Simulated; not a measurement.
Reactions of C4H8Si (`C#CCC[SiH3]`).

Isolated molecules relaxed with PBE0-D4/def2-TZVP; ΔE leaves out vibrations. CCSD(T)/CBS is the MP2 limit (def2-TZVPP, def2-QZVPP) plus CCSD(T) − MP2 in def2-TZVPP, frozen cores. This one scheme is used for every species. Functionals use def2-TZVPP. Triplets are unrestricted, without spin–orbit coupling. For Sc, Se outer-core shells are correlated without core-valence functions, which leaves a few kJ/mol of doubt a bond. Scalar relativity is left out up to krypton. Each species was taken in one conformer, which may not be the lowest.

```
                                                                              reaction  PBE-D4 (eV)
                                      `C#CCC[SiH3]` → `C#CC[SiH3]` + `[CH2]` (triplet)         4.48
                                                       `C#CCC[SiH3]` → `CCC1=C[SiH2]1`        -0.33
                         `C#CCC[SiH3]` + `OC([SiH3])S` → `[SiH3]OC([SiH3])S` + `C#CCC`        -1.06
`C#CCC[SiH3]` + `[NH2][Sc]([OH])[O][SiH3]` → `[NH2][Sc]([O][SiH3])[O][SiH3]` + `C#CCC`        -1.12
                                                         `C#CCC[SiH3]` → `CC#CC[SiH3]`        -0.36
                          `C#CCC[SiH3]` + `[SiH3][SeH]` → `[SiH3]C[Se][SiH3]` + `C#CC`        -0.06
                             `C#CCC[SiH3]` + `F[SiH2]SS` → `F[SiH2]S[SiH3]` + `C#CCCS`        -0.62
                               `C#CCC[SiH3]` + `B[SiH2]C` → `C#CB[SiH2]C` + `CC[SiH3]`        -0.98
                                   `C#CCC[SiH3]` + `CC(O)F` → `C#COC(C)F` + `CC[SiH3]`         0.77
                                     `C#CCC[SiH3]` + `OCBF` → `OC([SiH3])BF` + `C#CCC`        -0.06
```

**Question.** Give the CCSD(T)/CBS values in the same order. (Estimate.)

**Answer.** The program gave: 4.44, -0.12, -1.16, -1.28, -0.26, -0.04, -0.71, -0.88, 0.92, -0.01 eV.

Largest T1 diagnostic: 0.015, for `[NH2][Sc]([OH])[O][SiH3]`.

Wall-clock times of runs on species here (3 to 14 atoms): PBE-D4/def2-TZVPP single point (23 runs), 0.5 to 11 s each on 2 to 4 threads, plus one NVIDIA H100 GPU for 2 of the runs; PBE0-D4/def2-TZVP vibrational analysis (15 runs), 1.9 s to 8.5 min each on 2 to 4 threads, plus one NVIDIA H100 GPU for 2 of the runs. They ran on various AMD EPYC, Arm Neoverse and Intel Xeon processors (where recorded). Some hosts and some GPUs were shared, so the times are rough. The program was a development build.
